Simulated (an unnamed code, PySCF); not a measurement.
Energy difference R1 → P1, each structure at its B3LYP-D3(BJ)/def2-TZVP stationary point, reached from a drawn start; harmonic modes at that level show minima.
R1, BFGeH6O (SMILES B[O][GeH3].F) (charge 0, multiplicity 1):
| atom | x (Å) | y (Å) | z (Å) |
|---|---|---|---|
| O | 0.3973 | 0.0383 | -0.0842 |
| Ge | -1.3892 | -0.1460 | 0.2808 |
| H | -1.5677 | -1.6211 | 0.6440 |
| H | -2.0992 | 0.2398 | -1.0179 |
| H | -1.6893 | 0.8066 | 1.4435 |
| B | 1.2790 | 0.8486 | 0.5424 |
| H | 0.9155 | 1.5487 | 1.4438 |
| H | 2.4102 | 0.8333 | 0.1635 |
| H | 0.8396 | -0.9652 | -1.3514 |
| F | 0.9038 | -1.5828 | -2.0648 |
P1, BFGeH6O (SMILES BO.[F][GeH3]) (charge 0, multiplicity 1):
```xyz
10

Ge    -1.0424    -0.9522    -1.0880
H     -1.2401    -2.0289    -2.1647
H     -1.1060     0.4700    -1.6480
H     -1.9483    -1.1722     0.1283
F      0.6097    -1.1946    -0.5195
B      1.2491     1.0350     0.7646
H      1.3991     1.5648    -0.2916
H      2.1507     0.5406     1.3722
O     -0.0013     1.0844     1.2944
H     -0.0704     0.6532     2.1526
```

P less R. No zero-point or thermal terms; no spin–orbit coupling. One arrangement of each flexible species, with no search for the lowest. No counterpoise correction.

Frozen-core correlation throughout. In cc and def2 sets filled d and f shells under p-block atoms count as core.

Programs: unnamed code (Gaussian orbitals); PySCF for the D3/D4 terms. Each number belongs to the level named beside it.

Predict the reaction energy from B2PLYP-D4/def2-TZVPPD.

-0.11 eV

Give the reaction energy at the level CAM-B3LYP-D3(BJ)/def2-TZVPPD.

-0.10 eV

Give the reaction energy at the level BHLYP-D3(BJ)/def2-TZVPPD.

-0.12 eV

The unnamed code is a first-principles code.
